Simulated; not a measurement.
The numbers below are computed, except where a source is named.
Task: Isoelectronic series with 18 electrons, each ion in its NIST ground configuration. Level of theory: Dirac Kohn-Sham, PBE, spin-unpolarised, spherical densities, point nucleus (a radial shooting solver on a logarithmic mesh with Libxc functionals). Total energies (hartree) and orbital eigenvalues (hartree) (* marks an orbital that is empty in some or all of the ions):

ion,configuration,E (hartree),4s1/2*,3d5/2*,3d3/2*,3p3/2,3p1/2,3s1/2,2p3/2
Se16+,[Ar],-2300.96152,-12.00050,-19.84613,-19.90615,-23.13415,-23.43921,-25.48539,-72.52467
Rb19+,[Ar],-2780.34929,-16.13817,-26.86970,-26.96636,-30.64619,-31.11290,-33.46087,-91.76523
Zr22+,[Ar],-3307.65009,-20.87378,-34.89823,-35.04580,-39.17703,-39.86285,-42.51814,-113.2789
Pd28+,[Ar],-4509.14305,-32.16639,-53.96484,-54.27046,-59.30763,-60.65763,-63.94702,-163.1443
In31+,[Ar],-5185.15040,-38.74041,-65.00209,-65.42242,-70.91572,-72.74217,-76.35988,-191.5087
Te34+,[Ar],-5912.71777,-45.94641,-77.04218,-77.60669,-83.55904,-85.98250,-89.93720,-222.1709
Cs37+,[Ar],-6693.0320,-53.79618,-90.08568,-90.82856,-97.24339,-100.4056,-104.7069,-255.1396
Ce40+,[Ar],-7527.4129,-62.30294,-104.1334,-105.0940,-111.9752,-116.0418,-120.7003,-290.4244
Pm43+,[Ar],-8417.3281,-71.48149,-119.1864,-120.4094,-127.7613,-132.9247,-137.9523,-328.0357
Gd46+,[Ar],-9364.4111,-81.34832,-135.2458,-136.7820,-144.6094,-151.0924,-156.5021,-367.9847
Ho49+,[Ar],-10370.4828,-91.92183,-152.3131,-154.2195,-162.5275,-170.5869,-176.3933,-410.2833
Yb52+,[Ar],-11437.5769,-103.2226,-170.3897,-172.7301,-181.5242,-191.4557,-197.6749,-454.9443
Ta55+,[Ar],-12567.9710,-115.2734,-189.4773,-192.3228,-201.6088,-213.7518,-220.4016,-501.9810
Os58+,[Ar],-13764.2234,-128.1001,-209.5775,-213.0069,-222.7909,-237.5348,-244.6352,-551.4077
Au61+,[Ar],-15029.2195,-141.7315,-230.6923,-234.7923,-245.0811,-262.8718,-270.4451,-603.2390
Pb64+,[Ar],-16366.2280,-156.1999,-252.8234,-257.6898,-268.4900,-289.8390,-297.9101,-657.4903
At67+,[Ar],-17778.9710,-171.5421,-275.9730,-281.7104,-293.0292,-318.5227,-327.1198,-714.1776
Ra70+,[Ar],-19271.7131,-187.7999,-300.1429,-306.8657,-318.7106,-349.0217,-358.1766,-773.3170
Pa73+,[Ar],-20849.3748,-205.0208,-325.3352,-333.1681,-345.5466,-381.4497,-391.1985,-834.9251
Pu76+,[Ar],-22517.6790,-223.2600,-351.5518,-360.6303,-373.5502,-415.9383,-426.3224,-899.0187
Bk79+,[Ar],-24283.3446,-242.5811,-378.7945,-389.2655,-402.7347,-452.6413,-463.7082,-965.6142
Fm82+,[Ar],-26154.3461,-263.0591,-407.0652,-419.0874,-433.1139,-491.7403,-503.5455,-1034.728

Estimate the row of Tc25+ ([Ar]).

Result: E (hartree) -3883.62883; 4s1/2* -26.21390; 3d5/2* -43.93017; 3d3/2* -44.14619; 3p3/2 -48.72958; 3p1/2 -49.70492; 3s1/2 -52.67377; 2p3/2 -137.0700.

Run times: 23 timed runs behind this took 0.1 to 5.7 s of wall time each (median 0.1 s), on one thread of Arm Neoverse N1. The hosts were shared with other jobs, which can slow a run.
